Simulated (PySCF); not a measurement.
Precursor series M(amd)X3, M = Zr. All species are isolated molecules in the gas phase. One relaxed conformer stands for each flexible species; it need not be the lowest.

The charge on the central atom (Mulliken) from two functionals at the same geometries (BP86-D3(BJ)/def2-SVP), both in PySCF: PBE-D3(BJ)/def2-TZVP and B3LYP-D3(BJ)/def2-TZVP. B3LYP has the VWN-RPA correlation part, as in Gaussian. 

```
species                              B3LYP-D3(BJ)/def2-TZVP (e)
-----------------------------------  --------------------------
X = Cl                                                     1.39
X = F ([Zr(formamidinato)(F)3])                            1.77
X = Br ([Zr(formamidinato)(Br)3])                          1.38
X = OH                                                     1.74
X = NH2 ([Zr(formamidinato)(NH2)3])                        1.70
X = H ([Zr(formamidinato)(H)3])                            0.96
```

Q: What does PBE-D3(BJ)/def2-TZVP give for each?

A: 
- X = Cl: 1.23
- X = F ([Zr(formamidinato)(F)3]): 1.56
- X = Br ([Zr(formamidinato)(Br)3]): 1.22
- X = OH: 1.51
- X = NH2 ([Zr(formamidinato)(NH2)3]): 1.49
- X = H ([Zr(formamidinato)(H)3]): 0.79
Over these rows, drawn at random from the members with no instability flagged (it was tested for open shells, ions and some series alone), PBE minus B3LYP-D3(BJ): mean -0.19 e, from -0.22 e to -0.16 e.
